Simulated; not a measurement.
`[CH3][AlH][TeH]` + `N=C([SiH3])S` → `N=C([SiH3])[TeH]` + `[CH3][AlH][SH]`  (redistribution)

Computed with an electronic-structure code on PBE0-D4/def2-TZVP structures; ΔE is electronic, products minus reactants. CCSD(T)/CBS adds triple-zeta CCSD(T) − MP2 to the extrapolated MP2 energy (def2 sets, frozen cores). This one scheme is used for every species. Functionals use def2-TZVPP. B3LYP here is the variant with VWN-RPA as its local correlation; programs differ in this. Elements past krypton have def2 core potentials. For Te outer-core shells are correlated without core-valence functions, which leaves a few kJ/mol of doubt a bond. One conformer a species, not always the lowest.

Problem. Is it downhill or uphill in electronic energy at CCSD(T)/CBS, and by how much? (An estimate is asked.)

Solution. Computed: Nearly level: ΔE = +0.1 kcal/mol.

Problem. What do these levels give: PBE0-D4, B3LYP-D4, B3LYP, HF/def2-TZVPP, SCS-MP2/def2-TZVPP, SCS-MP2/def2-QZVPP? (Best estimate.)

Solution. The program gave: PBE0-D4 1.7, B3LYP-D4 0.0, B3LYP 0.5, HF/def2-TZVPP 2.1, SCS-MP2/def2-TZVPP 0.0, SCS-MP2/def2-QZVPP -0.1 kcal/mol.

Largest T1 diagnostic among the species: 0.014.

In def2-TZVPP, CCSD(T) changes the Hartree–Fock value by −2.1 kcal/mol (the triples alone add −0.1 kcal/mol) and MP2 changes it by −1.9 kcal/mol.

Wall times of runs on species here (8 to 9 atoms): PBE0-D4/def2-TZVPP single point (4 runs), 2.8 to 3.2 s each on 2 to 4 threads; PBE0-D4/def2-TZVP vibrational analysis (3 runs), 1.9 to 2.4 min each on 2 threads. They ran on various AMD EPYC and Arm Neoverse processors (where recorded). Some hosts were shared with other jobs. The program was a development build.
